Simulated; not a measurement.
A nudged elastic band was laid between two geometries of H2S + H4O3Si (11 atoms, charge 0, multiplicity 1).

Theory: RKS B3LYP-D4/def2-SVP.

```json
{
 "movable images": "9",
 "climbing image": "yes",
 "spring": "5.0 eV/Å²",
 "optimiser": "quadratic models (default)",
 "start path": "through a guess of the saddle point",
 "force threshold": "0.05 eV/Å",
 "iteration limit": "60",
 "end points": "relaxed"
}
```

First end point:

```xyz
11
Properties=species:S:1:pos:R:3
Si -0.371 -0.308 0.094
H -0.617 -0.259 1.548
O 1.223 -0.044 -0.313
H 1.710 -0.826 -0.602
O -1.314 0.883 -0.549
H -1.107 1.177 -1.444
O -0.672 -1.822 -0.525
H -1.534 -2.218 -0.354
S 1.916 2.629 1.689
H 1.950 1.600 0.808
H 1.908 1.789 2.748
```

Last end point:

```xyz
11
Properties=species:S:1:pos:R:3
Si -0.002 0.545 -0.468
H 1.034 -0.811 2.554
O 1.306 -0.089 -1.253
H 1.751 -0.826 -0.819
O -1.132 0.968 -1.592
H -1.075 0.495 -2.431
O -0.475 -0.658 0.582
H -1.181 -0.429 1.200
S 0.323 2.372 0.595
H 1.063 1.781 1.563
H 1.479 -0.749 3.169
```

(1) What changes between the two ends?

(2) What energy profile does the band end with?

(3) What is the geometry of the highest image?

Results:

(1) Bonds broken: Si1–H2, S9–H11. Bonds formed: Si1–S9, H2–H11. H2S + H4O3Si becomes H2 + H4O3SSi.

(2) The run converged. The highest image is number 4 of 0 to 10, 2.01 eV above the first end and 2.31 eV above the last; the last end lies 0.30 eV below the first. The profile has 2 maxima (images 4, 8) with wells between them (image 7): this band takes more than one step, which may be the mechanism or a detour left from its start path. Neighbouring images differ by up to 1.7 eV, so the band resolves the path poorly. A vibrational analysis at the climbing image gives one clearly imaginary mode, 1067i cm⁻¹: a first-order saddle point. The orbitals stay closed-shell, which can raise the energy where a bond breaks towards radicals; this wasn't checked here.

```csv
image,path coordinate (Å),energy (eV),Si1–H2 (Å),S9–H11 (Å),Si1–S9 (Å)
0,0.00,0.00,1.48,1.35,4.05
1,0.94,0.01,1.48,1.35,3.92
2,1.89,0.12,1.48,1.35,3.66
3,2.83,0.55,1.49,1.36,3.07
4,3.78,2.01,1.74,1.71,2.40
5,5.12,0.36,2.72,2.38,2.16
6,6.47,-0.23,3.72,2.77,2.14
7,7.81,-0.30,4.17,3.17,2.15
8,9.16,-0.27,3.63,4.02,2.14
9,10.50,-0.28,3.59,4.08,2.14
10,11.85,-0.30,3.47,4.21,2.14
```

(3) 
```xyz
11
Properties=species:S:1:pos:R:3:forces:R:3
Si 0.213 0.222 0.063 0.00 0.00 0.00
H -0.136 -0.088 1.739 0.00 0.00 0.00
O 1.704 -0.156 -0.557 0.00 0.00 0.00
H 1.699 -1.055 -0.920 0.00 0.00 0.00
O -0.890 1.274 -0.597 0.00 0.00 0.00
H -1.574 0.804 -1.094 0.00 0.00 0.00
O -0.500 -1.291 -0.227 0.00 0.00 0.00
H -1.292 -1.518 0.274 0.00 0.00 0.00
S 1.170 2.120 1.186 0.00 0.00 0.00
H 2.362 1.513 1.394 0.00 0.00 0.00
H 0.332 0.775 1.840 0.00 0.00 0.00
```

The run took 11 min on 4 threads of Arm Neoverse N1, with other jobs on the host, peak memory 0.26 GiB.
